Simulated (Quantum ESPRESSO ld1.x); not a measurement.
Po24+, 60 electrons, occupied as [Kr] 4d10 4f14 (the NIST ground configuration). Calculated with ld1.x of Quantum ESPRESSO 7.5: Dirac Kohn-Sham, BLYP, spin-unpolarised, spherical densities, point nucleus.

Normalised radial functions P(r) = r R(r) (large component), r in bohr:

r,4d3/2
0.001817,0.0004
0.002048,0.0005
0.002309,0.0006
0.002625,0.0008
0.002959,0.0011
0.003363,0.0015
0.003792,0.0019
0.004276,0.0026
0.00486,0.0035
0.005479,0.0047
0.006227,0.0064
0.007021,0.0085
0.007916,0.0114
0.008997,0.0155
0.01014,0.0207
0.01153,0.0281
0.013,0.0374
0.01466,0.0496
0.01666,0.0668
0.01878,0.0879
0.02135,0.1170
0.02407,0.1519
0.02714,0.1957
0.03084,0.2538
0.03478,0.3203
0.03921,0.3992
0.04456,0.4968
0.05025,0.5993
0.05711,0.7164
0.06439,0.8269
0.0726,0.9288
0.08251,1.0142
0.09303,1.0564
0.1057,1.0420
0.1192,0.9560
0.1344,0.7873
0.1528,0.5113
0.1722,0.1697
0.1958,-0.2596
0.2207,-0.6874
0.2489,-1.0950
0.2829,-1.4558
0.3189,-1.6821
0.3625,-1.7760
0.4087,-1.7229
0.4608,-1.5528
0.5237,-1.2825
0.5905,-0.9916
0.6711,-0.6895
0.7567,-0.4476
0.8532,-0.2635
0.9697,-0.1328
1.093,-0.0616
1.243,-0.0234
1.401,-0.0081

4d3/2: eigenvalue -1063.6 eV, 1 radial node at r = 0.182 bohr, <r> = 0.400 bohr, 90 % of the charge inside 0.593 bohr.

The run behind this took 1.5 s of wall time on one thread (processor not recorded).
